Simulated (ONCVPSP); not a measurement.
**Pseudopotential generation for niobium: ONCV, PBE, fully relativistic.**

Nb, optimised norm-conserving Vanderbilt (ONCV), made with ONCVPSP 4.0.1 (PBE, fully relativistic). Core [Ar] 3d10, reference 4s2 4p6 4d4 5s1. Waves: 4s+5s: rc 2.20 bohr, ncon 4, nbas 9, qcut 6.9 1/bohr, 3 projectors, debl 3.4 Ha; 4p: rc 1.45 bohr, ncon 3, nbas 7, qcut 4.8 1/bohr, 1 projector; 4d: rc 1.45 bohr, ncon 4, nbas 9, qcut 9.5 1/bohr, local. Local part: the d channel. Core correction: Teter function, fcfact 5, rcfact 1.4.

Open shells are filled in proportion to 2j + 1.

All-electron outer shells of the reference configuration (PBE, scalar-relativistic, ld1.x):

```
shell  level (eV)  outermost node (bohr)  outermost maximum (bohr)
   3d     -196.29                      –                      0.33
   4s      -58.39                   0.53                      1.04
   4p      -34.52                   0.54                      1.12
   5s       -3.98                   1.41                      3.08
   4d       -3.04                   0.55                      1.49
```

(1) Estimate the cutoffs (Ha) at which the residual kinetic energy of the hardest occupied pseudo-wave falls to 1 and 0.1 mHa per electron.

(2) What does a ghost test show?

## Answers

(1) 20 Ha and 76 Ha.

(2) No bound ghost flagged; GHOST(+) flagged for s at 300.9 eV.

Its largest configuration-test error is +8.4 meV (4s2 4p6 4d4 5s0 5p1). 1 of 4 tests not solved or not reliable.

Cost: the ONCVPSP run behind this took 5.8 s (wall time) on one thread (processor not recorded).
